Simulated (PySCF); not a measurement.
C₄H₈BN, SMILES C(C#C)B(C)N. Atoms are numbered in the order given.

```xyz
14

C      2.3332    -0.2326     1.2614
C      1.5988    -0.2075     0.2819
C      0.6798    -0.1576    -0.8477
B     -0.8292     0.1292    -0.3609
C     -1.5565    -0.8832     0.6110
N     -1.4706     1.2877    -0.8251
H      2.9924    -0.2592     2.1166
H      1.0249     0.6017    -1.5845
H      0.6959    -1.1370    -1.3793
H     -2.5740    -0.5707     0.9220
H     -1.6383    -1.8859     0.1377
H     -0.9434    -1.0333     1.5250
H     -1.0269     1.9709    -1.4401
H     -2.4227     1.5395    -0.5568
```
Charge 0, spin multiplicity 1.

Coordinates come from a PBE-D3(BJ)/def2-SVP optimisation. The structure was generated by enumeration, and PubChem lists no compound with its InChIKey, so it may never have been made. One conformer was computed; it need not be the lowest.

All values below come from PBE0/def2-TZVP run with PySCF.

ESP charges are fitted to the potential on shells at 1.4 to 2.0 van der Waals radii. Atomic charges (e):

```
atom  meta-Löwdin  ESP fit    IAO  Mulliken  Löwdin
----  -----------  -------  -----  --------  ------
C1          -0.26    -0.69  -0.29     -0.22   -0.13
C2            ___     0.36  -0.01      0.00   -0.10
C3            ___    -0.83  -0.42     -0.37   -0.19
B4            ___     0.93   0.31      0.22   -0.67
C5          -0.46    -0.84  -0.58     -0.46   -0.27
N6            ___    -1.17  -0.55     -0.48    0.06
H7           0.17     0.36   0.20      0.17    0.13
H8            ___     0.22   0.16      0.12    0.17
H9            ___     0.22   0.17      0.14    0.18
H10          0.11     0.18   0.14      0.11    0.14
H11          0.13     0.18   0.15      0.13    0.15
H12          0.14     0.20   0.17      0.15    0.16
H13          0.24     0.43   0.27      0.24    0.18
H14          0.24     0.43   0.27      0.24    0.19
```

Question: Complete the blanks. (The exact figures need the calculation; the answer reports its results.)

Answer: 
- C2, meta-Löwdin: -0.02
- C3, meta-Löwdin: -0.32
- B4, meta-Löwdin: 0.22
- N6, meta-Löwdin: -0.44
- H8, meta-Löwdin: 0.13
- H9, meta-Löwdin: 0.14

Computed Mayer and Wiberg (Löwdin basis) orders of the bonds:
| bond | Mayer | Wiberg |
|---|---|---|
| C1–C2 | 2.77 | 2.94 |
| C2–C3 | 1.07 | 1.30 |
| C3–B4 | 0.96 | 1.11 |
| B4–C5 | 1.05 | 1.29 |
| B4–N6 | 1.42 | 1.85 |
| C1–H7 | 1.00 | 0.92 |
| C3–H8 | 0.94 | 0.79 |
| C3–H9 | 0.93 | 0.78 |
| C5–H10 | 0.96 | 0.87 |
| C5–H11 | 0.94 | 0.86 |
| C5–H12 | 0.94 | 0.85 |
| N6–H13 | 0.91 | 0.89 |
| N6–H14 | 0.91 | 0.89 |
